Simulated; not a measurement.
Computed with an electronic-structure code on PBE0-D4/def2-TZVP structures; ΔE is electronic, products minus reactants. CCSD(T)/CBS is the MP2 limit (def2-TZVPP, def2-QZVPP) plus CCSD(T) − MP2 in def2-TZVPP, frozen cores. This one scheme is used for every species. DFT in def2-TZVPP. B3LYP here is the variant with VWN-RPA as its local correlation; programs differ in this. HSE06 is defined as in plane-wave codes. Scalar relativity is left out up to krypton. Each species was taken in one conformer, which may not be the lowest.

`C[O][Zn][Cl]` + H–F → `C[O][Zn][F]` + HCl  (ligand exchange at a Zn–Cl bond)

Problem. Is it downhill or uphill in electronic energy at CCSD(T)/CBS, and by how much? (An estimate is asked.)

Solution. The program gave: Uphill: ΔE = +16.1 kcal/mol.

Problem. What do these levels give: B3LYP-D4, r2SCANh-D4, HSE06-D4, r2SCANh, CAM-B3LYP, HF/def2-SVP, HF/def2-TZVPP, MP2/def2-TZVPP, SCS-MP2/def2-TZVPP, MP2/def2-QZVPP, SCS-MP2/def2-QZVPP, CCSD/CBS(def2)? (An estimate is asked.)

Solution. The calculation gave: B3LYP-D4 14.4, r2SCANh-D4 15.6, HSE06-D4 16.6, r2SCANh 15.4, CAM-B3LYP 13.5, HF/def2-SVP 16.5, HF/def2-TZVPP 17.4, MP2/def2-TZVPP 15.9, SCS-MP2/def2-TZVPP 14.7, MP2/def2-QZVPP 16.2, SCS-MP2/def2-QZVPP 15.0, CCSD/CBS(def2) 16.2 kcal/mol.

Largest T1 diagnostic among the species: 0.017.

From r2SCAN to r2SCAN0 (25 % exact exchange), in def2-TZVPP and without D4, ΔE moves by +2.0 kcal/mol. At CCSD(T), def2-SVP lies −3.7 kcal/mol from the extrapolated value and def2-TZVPP −1.0 kcal/mol. Leaving LDA and LC-ωPBE aside and taking each functional with its dispersion term where it has one, the values, not all of them listed here, spread over 4.5 kcal/mol, from BLYP-D4 to PBE-QIDH. LDA lies +1.1 kcal/mol from PBE without D4.

Wall-clock times of runs on species here (2 to 7 atoms): CCSD(T)/def2-SVP single point (2 runs), 0.1 to 0.15 s each on 2 threads; CCSD(T)/def2-QZVPP single point (2 runs), 0.75 to 0.95 s each on 2 threads; PBE0-D4/def2-TZVPP single point (4 runs), 0.15 to 9.6 s each on 2 to 4 threads; LC-wPBE/def2-TZVPP single point (2 runs), 1.6 to 35 s each on 2 to 4 threads. The processor was AMD EPYC 7R43 (where recorded). Some hosts were shared, so the times are rough. The program was a development build.
